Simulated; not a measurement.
Reaction (ligand exchange at the Si–O bond): `C[SiH](F)[O][AlH2]` + `N[SiH](Cl)Cl` → `C[SiH](F)N[SiH](Cl)Cl` + `[OH][AlH2]`

Calculated with an electronic-structure code (gas phase, PBE0-D4/def2-TZVP geometries, no zero-point term in ΔE). CCSD(T)/CBS adds triple-zeta CCSD(T) − MP2 to the extrapolated MP2 energy (def2 sets, frozen cores). This one scheme is used for every species. DFT in def2-TZVPP. B3LYP here is the variant with VWN-RPA as its local correlation; programs differ in this. Each species was taken in one conformer, which may not be the lowest.

`C[SiH](F)[O][AlH2]`:

Cartesian coordinates in Å:
```
C -0.036 -0.945 1.655
Si 0.729 0.304 0.527
F 2.163 -0.246 0.074
O -0.179 0.543 -0.785
Al -0.825 0.731 -2.332
H -1.014 -0.601 2.001
H 0.595 -1.114 2.530
H -0.171 -1.901 1.142
H 0.976 1.604 1.194
H 0.073 0.369 -3.578
H -2.311 1.256 -2.428
```

`N[SiH](Cl)Cl`:

```xyz
7

N     0.445    1.019    0.026
Si   -0.200   -0.528   -0.202
Cl    1.268   -1.875    0.240
Cl   -1.812   -0.984    0.989
H     1.016    1.224    0.830
H    -0.064    1.830   -0.289
H    -0.655   -0.686   -1.594
```

`C[SiH](F)N[SiH](Cl)Cl`:

Cartesian coordinates in Å:
```
C 0.825 1.369 0.864
Si -0.640 1.157 -0.243
F -0.355 1.937 -1.612
N -0.910 -0.516 -0.561
Si 0.155 -1.830 -0.385
Cl -0.511 -3.361 -1.560
Cl 0.242 -2.516 1.545
H 1.003 2.430 1.051
H 0.665 0.872 1.823
H 1.730 0.956 0.410
H -1.894 1.735 0.292
H -1.843 -0.764 -0.862
H 1.532 -1.469 -0.761
```

`[OH][AlH2]`:

Z-matrix (Å, degrees):
```
Al
O 1 1.696
H 1 1.585 2 119.7
H 1 1.577 2 116.0 3 -180.0
H 2 0.956 1 123.4 3 -0.0
```

```
             level  ΔE (kJ/mol)  difference from CCSD(T)/CBS
           PBE0-D4         56.0                         -3.4
          B3LYP-D4         60.1                          0.7
           ωB97X-V         59.8                          0.4
           ωB97M-V         58.8                         -0.6
            B2PLYP         65.7                          6.3
               PBE         57.9                         -1.5
              PBE0         61.5                          2.1
             B3LYP         69.4                         10.0
     HF/def2-TZVPP         81.4                         22.0
    MP2/def2-TZVPP         57.6                         -1.8
CCSD(T)/def2-TZVPP         59.3                         -0.1
    MP2/def2-QZVPP         58.2                         -1.2
SCS-MP2/def2-QZVPP         62.5                          3.1
      HF/CBS(def2)         83.1                         23.7
     MP2/CBS(def2)         57.7                         -1.7
    CCSD/CBS(def2)         62.9                          3.5
       CCSD(T)/CBS         59.4                            0
```

Largest T1 diagnostic among the species: 0.012.

In def2-TZVPP, CCSD(T) changes the Hartree–Fock value by −22.1 kJ/mol (the triples alone add −3.5 kJ/mol) and MP2 changes it by −23.7 kJ/mol. From PBE to PBE0 (25 % exact exchange), in def2-TZVPP and without D4, ΔE moves by +3.6 kJ/mol. The D4 term adds −9.3 kJ/mol with B3LYP and −5.5 kJ/mol with PBE0; it sums over pairs of atoms, weighted by their polarisabilities, and B3LYP, whose exchange is more repulsive, gets the larger term.

CCSD(T)/CBS has its own doubt, a few kJ/mol and more with outer-core shells, so smaller differences from it don't rank the levels.

Wall-clock times of runs on species here (5 to 13 atoms): PBE0-D4/def2-TZVPP single point (4 runs), 0.7 to 8 s each on 2 to 4 threads, plus one NVIDIA H100 GPU for one of the runs; B97M-V/def2-TZVPP single point (2 runs), 1.9 to 6.5 s each on 2 threads; wB97M-V/def2-TZVPP single point (4 runs), 2.8 to 15 s each on 2 to 4 threads, plus one NVIDIA H100 GPU for one of the runs; CCSD(T)/def2-TZVPP single point (4 runs), 2.9 s to 2 min each on 2 to 4 threads, plus one NVIDIA H100 GPU for 2 of the runs; CCSD(T)/def2-QZVPP single point, 30 s on 2 threads; PBE0-D4/def2-TZVP vibrational analysis (2 runs), 22 to 90 s each on 2 threads. They ran on AMD EPYC 7R13 or Arm Neoverse V2 (where recorded). Some hosts and some GPUs were shared with other jobs. The program was a development build.
